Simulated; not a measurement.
C$_{6}$H$_{4}$Cl, charge +1, singlet, geometry from GFN2-xTB (a state made from the parent by changing its charge). Base run: B3LYP/3-21G.

Geometry (Å):
```xyz
11

Cl     1.9383     1.0488     0.0265
C      0.4546     0.2409     0.0061
C      0.4645    -1.1925    -0.0100
C     -0.7646    -1.6669    -0.0246
C     -2.0187    -1.2502    -0.0293
C     -1.9614     0.1689    -0.0129
C     -0.7846     0.8801     0.0040
H      1.3896    -1.7434    -0.0093
H     -2.9421    -1.7999    -0.0425
H     -2.9202     0.6706    -0.0144
H     -0.8161     1.9607     0.0160
```
Charge +1, spin multiplicity 1.
All else is at the program's defaults.
Base energy -687.35309 Eh.

Each row names what was changed in the base input (with any setting that the change needs).

| change | ΔE vs base (kcal/mol) |
|---|---|
| base | 0.000 |
| point_charge = charge:1.0 position_ang:-3.9398, 3.672, -3.1447 | 52.66 |
| accuracy = high | 0.006 |
| final_grid = 10, 20, 41 | -0.001 |
| lower_state_search = light | 0.000 |
| point_charge = charge:-1.0 position_ang:1.4071, -2.1282, 5.2286 | -53.17 |
| fitting.mean_field = def2-universal-JKFIT | … |
| lower_state_search = off | 0.000 |
| lower_state_search = full | 0.000 |
| point_charge = charge:0.5 position_ang:-5.6342, -3.5656, -0.6157 | 31.18 |
| fitting.mean_field = cc-pVTZ-JKFIT | … |

Q: Complete the blanks.

A: 
- fitting.mean_field = def2-universal-JKFIT, ΔE vs base (kcal/mol): -0.202
- fitting.mean_field = cc-pVTZ-JKFIT, ΔE vs base (kcal/mol): -0.140
